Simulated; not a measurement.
The mean radii <r> (bohr) of the occupied orbitals of an atom or ion are listed with their occupations. All-electron calculation, scalar-relativistic Kohn-Sham, MS2 meta-GGA, spin-polarised, spherical densities, finite nucleus; meta-GGA in the generalised Kohn-Sham scheme; Fermi nuclear charge, rms radius of each element as measured or else 0.836 A^(1/3) + 0.57 fm. Program: a radial shooting solver on a logarithmic mesh with Libxc functionals.

| orbital | occ. | <r> |
|---|---|---|
| 1s | 2 | 0.01456 |
| 2s | 2 | 0.06117 |
| 2p | 6 | 0.05639 |
| 3s | 2 | 0.1577 |
| 3p | 6 | 0.1611 |
| 3d | 10 | 0.1463 |
| 4s | 2 | 0.3437 |
| 4p | 6 | 0.3683 |
| 4d | 10 | 0.3840 |
| 4f | 14 | 0.3878 |
| 5s | 2 | 0.7329 |
| 5p | 6 | 0.8255 |
| 5d | 10 | 0.9947 |
| 6s | 2 | 1.686 |
| 6p | 6 | 2.054 |

Name the element and its charge. Open shells, if any, are filled with parallel spins first.

Answer. Z = 88, radium, charge +2: Ra2+ in [Rn]. The 1s radius gives Z: for a bare nucleus <r> = (2 gamma + 1)/(2Z) with gamma = sqrt(1 - (Z/c)^2), 0.01439 bohr for Z = 88, and screening makes it slightly larger (0.01456 here). The occupations add up to 86, and the charge is Z minus that.

Timing: the run behind this needed 0.25 s (wall time) on one thread (processor not recorded).
